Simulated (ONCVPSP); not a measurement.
**Po (Z = 84), ONCV: configuration errors across variants**

Po (Z = 84), optimised norm-conserving Vanderbilt (ONCV), made with ONCVPSP 4.0.1 (LDA (Perdew-Zunger), scalar-relativistic). Core [Kr] 4d10 4f14, reference 5s2 5p6 5d10 6s2 6p2 (charge +2). Waves: 5s+6s: rc 1.20 bohr, ncon 4, nbas 7, qcut 7.8 1/bohr, 2 projectors; 5p+6p: rc 1.80 bohr, ncon 4, nbas 7, qcut 6.5 1/bohr, 2 projectors; 5d: rc 1.20 bohr, ncon 4, nbas 8, qcut 11.4 1/bohr, local. Local part: the d channel. Core correction: polynomial model core, fcfact 0.5.

All-electron excitation energies from the reference (eV): (1) 5s2 5p6 5d10 6s2 6p4 -26.717; (2) 5s2 5p6 5d10 6s2 6p3 -17.285; (3) 5s2 5p6 5d10 6s2 6p1 25.874; (4) 5s2 5p5 5d10 6s2 6p4 87.170.

A true bound ghost makes a file unfit for plane-wave use even where its test errors are small: the radial tests pick states by their node count and pass the ghost by.

Errors AE − PS in meV (a dash: test not solved or not reliable):

```
      change  (1)   (2)  (3)   (4)  bound ghosts  GHOST(+) flags above zero
        base  +14  +9.0  -14  -171          none                       none
 d: qcut 7.7  +26   +15  -17  -156          none                          p
   d: qcut 9  +70   +38  -34  -133             p                       none
d: qcut 12.4  +13  +8.7  -14  -174          none                       none
d: qcut 15.1  +13  +8.5  -14  -177          none                       none
d: qcut 17.2  +12  +8.2  -14  -185          none                       none
```

Task: Give the same row for: d: qcut 11.2.

Result: +14, +9.1, -14, -171; bound ghosts: none; GHOST(+) flags above zero: none.

Cost: 7 timed runs behind this needed 5 to 5.2 s of wall time each (median 5 s), on one thread (processor not recorded).
